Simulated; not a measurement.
Calculated with an electronic-structure code (gas phase, PBE0-D4/def2-TZVP geometries, no zero-point term in ΔE). CCSD(T)/CBS is the MP2 limit (def2-TZVPP, def2-QZVPP) plus CCSD(T) − MP2 in def2-TZVPP, frozen cores. Functionals use def2-TZVPP. Elements past krypton have def2 core potentials. For I, Te outer-core shells are correlated without core-valence functions, which leaves a few kJ/mol of doubt a bond.

`CC(F)[TeH]` + `BI` → `B[TeH]` + `CC(F)I`  (formal exchange of groups at a Te–C bond)

```tsv
level	ΔE (kcal/mol)
PBE-D4	-3.4
revPBE-D4	-3.0
PBE0-D4	-2.7
ωB97M-V	-1.6
CCSD(T)/def2-TZVPP	-1.9
HF/def2-QZVPP	0.1
HF/CBS(def2)	0.1
CCSD/CBS(def2)	-1.4
```

Question: What does CCSD(T)/CBS give? (Estimate.)

Answer: the program gave: -1.9 kcal/mol. The listed levels differ from it by -1.5, -1.1, -0.8, 0.3, 0.0, 2.0, 2.0, 0.5 kcal/mol.

Largest T1 diagnostic among the species: 0.015.

From BLYP to BHLYP (50 % exact exchange), in def2-TZVPP and without D4, ΔE moves by +1.3 kcal/mol. In def2-TZVPP, CCSD(T) changes the Hartree–Fock value by −2.0 kcal/mol (the triples alone add −0.5 kcal/mol) and MP2 changes it by −1.7 kcal/mol.

CCSD(T)/CBS has its own doubt, a few kJ/mol and more with outer-core shells, so smaller differences from it don't rank the levels.

Wall-clock times of runs on species here (4 to 9 atoms): revPBE-D4/def2-TZVPP single point (4 runs), 0.5 to 2.5 s each; CCSD(T)/def2-QZVPP single point (2 runs), 15 s to 7.5 min each. They ran on 2 to 4 threads of Arm Neoverse V1 or virtual AMD Turin (where recorded). Some hosts were shared, so the times are rough. The program was a development build.
